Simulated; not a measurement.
The numbers below are computed, except where a source is named.
All-electron atom: S2+ in [Ne] 3s2 3p1.5 4s0.5 (fractional occupations, a model configuration). Level of theory: scalar-relativistic Kohn-Sham, PBE, spin-polarised, spherical densities, finite nucleus; open shells are filled with parallel spins first; Fermi nuclear charge, rms radius 3.2611 fm (a radial shooting solver on a logarithmic mesh with Libxc functionals).

X-ray form factor f0, the Fourier transform of the density (f0(0) = 14):

| sin(theta)/lambda (1/angstrom) | f0 (electrons) |
|---|---|
| 0.05 | 13.636 |
| 0.1 | 12.768 |
| 0.15 | 11.766 |
| 0.2 | 10.805 |
| 0.25 | 9.928 |
| 0.3 | 9.156 |
| 0.4 | 7.936 |
| 0.5 | 7.017 |
| 0.6 | 6.221 |
| 0.8 | 4.760 |
| 1 | 3.556 |
| 1.25 | 2.529 |
| 1.5 | 1.935 |
| 2 | 1.411 |

The run behind this took 0.14 s (wall time) on one thread (processor not recorded).
